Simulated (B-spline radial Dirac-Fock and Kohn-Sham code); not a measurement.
# Subshell cross sections of Fr⁶⁺, photon energy 322 eV

System: the Fr⁶⁺ ion, 1s2 2s2 2p6 3s2 3p6 3d10 4s2 4p6 4d10 4f14 5s2 5p6 5d10 6s2 6p1.

These are calculated numbers from a B-spline atomic structure program; the model is Dirac-Hartree-Slater photoionisation with all multipoles and Dirac-Fock thresholds. The asymmetry parameter β is from the dipole term alone. Kinetic energies are from the vacuum level. Open shells are spread statistically over j, without multiplet splitting.

| subshell | electrons | binding (eV) | kinetic (eV) | σ (kb) | β |
| --- | --- | --- | --- | --- | --- |
| O1 (5s) | 2 | 313.6 | 8.38 | 53.2 | 1.00 |
| O2 (5p1/2) | 2 | 257.2 | 64.77 | 51.6 | 0.13 |
| O3 (5p3/2) | 4 | 221.4 | 100.6 | 175 | -0.19 |
| O4 (5d3/2) | 4 | 136.7 | 185.3 | 71.5 | -0.78 |
| O5 (5d5/2) | 6 | 131.7 | 190.3 | 125 | -0.48 |
| P1 (6s) | 2 | 93.86 | 228.1 | 18.1 | 1.47 |
| P2 (6p1/2) | 0.33 | 79.68 | 242.3 | 1.94 | 0.06 |
| P3 (6p3/2) | 0.67 | 72.86 | 249.1 | 7.10 | 0.34 |

Branching ratios of the spin-orbit partners (statistical value in brackets): 5p 3.39 (2.00), 5d 1.75 (1.50), 6p 3.66 (2.00).

Run: 8.8 s of CPU time on 1 thread of Neoverse-N1 (shared host), peak memory 0.45 GiB.
